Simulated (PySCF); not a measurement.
Several species in one continuum solvent.

Level: PBE0/def2-SVPD in PySCF, non-relativistic, each on one gas-phase PBE0-D3(BJ)/def2-SVP geometry that isn't relaxed in the solvent. The solvent is an IEF-PCM continuum (van der Waals radii × 1.2). The model holds no explicit solvent molecules, cavitation or dispersion.

Question: Order them by E(solvent) − E(gas) in acetonitrile (ε = 35.69), most negative first (kcal/mol).
A. `[CH2:1]=[C:2](/[CH:3]=[CH:4]\[F:5])[CH2:6][B:7]([OH:8])[OH:9]` with C1–C2–C3–C4 178°, C1–C2–C6–B7 100°, C2–C6–B7–O8 83°, C6–B7–O8–H 2°, C6–B7–O9–H 178°
B. `[F:1][C@@H:2]1[CH2:3][C@@H:4]1[B:5]1[O:6][CH2:7][CH2:8][O:9]1` with C3–C4–B5–O6 -16°
C. `[CH2:1]=[CH:2][C@@H:3]1[CH2:4][O:5][BH:6][O:7][C@@H:8]1[F:9]` with C1–C2–C3–C4 -112°, C2–C3–C4–O5 -174°, C3–C4–O5–B6 24°, C4–O5–B6–O7 0°, O5–B6–O7–C8 5°
D. `[CH3:1][CH2:2][B@@H-:3]1[O:4][C:5]([F:6])=[CH:7][CH:8]=[O+:9]1` with C1–C2–B3–O4 59°
E. `[OH:1][B:2]([OH:3])[C:4]1=[CH:5][C@@H:6]([F:7])[CH2:8][CH2:9]1` with H–O1–B2–O3 0°, O1–B2–O3–H 177°, C4–C5–C6–F7 -136°, C5–C6–C8–C9 23°, C6–C8–C9–C4 -23°, B2–C4–C9–C8 -168°
F. `[F:1][C@@H:2]1[CH2:3][O:4][B:5]([CH:6]2[CH2:7][CH2:8]2)[O:9]1` with O4–B5–C6–C7 -143°, F1–C2–C3–O4 -102°, C2–C3–O4–B5 -10°, C3–O4–B5–C6 -178°, B5–C6–C7–C8 -108°

Answer: E (-8.3), A (-6.9), B (-5.9), F (-5.1), C (-4.9), D (-4.6).

```csv
SMILES,charge,ΔE (kcal/mol),polarisation term (kcal/mol),HOMO shift (eV),dipole gas (D),dipole solvent (D),atoms,"lowest singlet, gas (eV)","lowest singlet, solvent (eV)"
OB(O)C1=C[C@@H](F)CC1,0,-8.3,-9.3,+0.17,1.24,1.51,17,6.01,5.91
C=C(/C=C\F)CB(O)O,0,-6.9,-7.6,+0.10,1.80,2.32,17,5.55,5.41
F[C@@H]1C[C@@H]1B1OCCO1,0,-5.9,-6.9,+0.06,1.65,2.06,17,7.14,7.12
F[C@@H]1COB(C2CC2)O1,0,-5.1,-5.9,+0.05,1.57,2.06,17,7.82,7.83
C=C[C@@H]1COBO[C@@H]1F,0,-4.9,-5.6,+0.25,2.80,3.55,17,6.99,6.95
CC[B@@H-]1OC(F)=CC=[O+]1,0,-4.6,-5.6,+0.07,3.43,4.60,17,3.74,3.97
```

Over the 6 neutral species the correlation coefficient of ΔE with the squared gas-phase dipole is 0.69. The polarisation term is half the interaction of the solute with the induced surface charges. Singlets are vertical TDDFT energies (frozen core, non-equilibrium response), the lowest in each medium.

Time and hardware: 12 timed runs behind this (TDDFT PBE0/def2-SVPD; inputs of 17 atoms) took 39 s to 6 min of wall time each (median 86 s), on one thread of Arm Neoverse V1 or Arm Neoverse V2. The hosts were shared with other jobs.
